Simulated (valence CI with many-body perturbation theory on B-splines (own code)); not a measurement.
# Es LXXVII: E2, M1 decay

Level of theory: configuration interaction combined with many-body perturbation theory (CI+MBPT): five valence electrons over a frozen Dirac-Fock core [Ar], a basis of 7 s, 7 p, 8 d, 6 f, 4 g, 1 h functions for each j, with the one-electron correlation potential Σ1, the two-electron term Σ2, the three-electron term Σ3, Breit, model QED; selected CI, second order for the rest (own B-spline code, finite nucleus).

The last digits are not significant, and no measured levels were compared; by estimate large intervals hold to a few tenths of a per cent, small ones and those within an open d or f shell to about a per cent. The list stops below the first excitations out of the core. Only levels of the ground parity were solved; by the run's estimate the other parity begins above the list, which can be wrong where configurations are misplaced.

Lines 1 to 14 of 14 in falling wavelength, among levels below 3004100 cm⁻¹, chosen from the decays that carry over 1 % of a level's rate. Wavelengths and rates use the calculated energies. Electric multipoles are in the length gauge, E1 and E2 with the static RPA response of the core. S is in atomic units (e²a₀⁴ for E2 and M2, e²a₀⁶ for E3), for M1 in squared Bohr magnetons. Weak lines are less certain than strong ones. Lines between different terms over intervals too small for the method are left out, as are lines whose strength nearly cancels. The highest levels of a list are the least certain.

Levels are named by their leading jj configuration (3d3/2^4 stands for four electrons in 3d with j = 3/2), which in mixed levels can hold well under half, so a name can repeat and another be missing. Letters in brackets count levels of one name in rising energy.

| λ vac (nm) | Upper | Lower | Type | A (s⁻¹) | S (a.u.) |
| --- | --- | --- | --- | --- | --- |
| 125.0 | (3d3/2^3 3d5/2^2) J=9/2 | (3d3/2^3 3d5/2^2) J=7/2 [a] | M1 | 3.65e+03 | 2.64e+00 |
| 120.3 | (3d3/2^3 3d5/2^2) J=9/2 | (3d3/2^3 3d5/2^2) J=11/2 | M1 | 3.72e+03 | 2.40e+00 |
| 56.50 | (3d3/2^3 3d5/2^2) J=1/2 | (3d3/2^3 3d5/2^2) J=3/2 [a] | M1 | 8.27e+04 | 1.11e+00 |
| 39.11 | (3d3/2^3 3d5/2^2) J=5/2 [b] | (3d3/2^3 3d5/2^2) J=5/2 [a] | M1 | 8.45e+04 | 1.13e+00 |
| 4.720 | (3d3/2^3 3d5/2^2) J=5/2 [a] | (3d3/2^4 3d5/2) J=5/2 | M1 | 2.65e+08 | 6.19e+00 |
| 4.471 | (3d3/2^3 3d5/2^2) J=7/2 [a] | (3d3/2^4 3d5/2) J=5/2 | M1 | 1.09e+08 | 2.89e+00 |
| 4.400 | (3d3/2^3 3d5/2^2) J=3/2 [a] | (3d3/2^4 3d5/2) J=5/2 | M1 | 2.29e+08 | 2.89e+00 |
| 4.317 | (3d3/2^3 3d5/2^2) J=9/2 | (3d3/2^4 3d5/2) J=5/2 | E2 | 5.43e+04 | 7.26e-05 |
| 4.212 | (3d3/2^3 3d5/2^2) J=5/2 [b] | (3d3/2^4 3d5/2) J=5/2 | M1 | 1.45e+06 | 2.41e-02 |
| 4.212 | (3d3/2^3 3d5/2^2) J=5/2 [b] | (3d3/2^4 3d5/2) J=5/2 | E2 | 2.02e+05 | 1.43e-04 |
| 4.133 | (3d3/2^3 3d5/2^2) J=7/2 [b] | (3d3/2^4 3d5/2) J=5/2 | M1 | 7.09e+06 | 1.48e-01 |
| 4.082 | (3d3/2^3 3d5/2^2) J=1/2 | (3d3/2^4 3d5/2) J=5/2 | E2 | 1.74e+05 | 3.53e-05 |
| 3.752 | (3d3/2^3 3d5/2^2) J=3/2 [b] | (3d3/2^4 3d5/2) J=5/2 | M1 | 9.91e+06 | 7.77e-02 |
| 3.752 | (3d3/2^3 3d5/2^2) J=3/2 [b] | (3d3/2^4 3d5/2) J=5/2 | E2 | 1.21e+05 | 3.22e-05 |

Cost: the calculation behind this took 74 s on one thread of Arm Neoverse V1. The host was shared, so the time is rough.
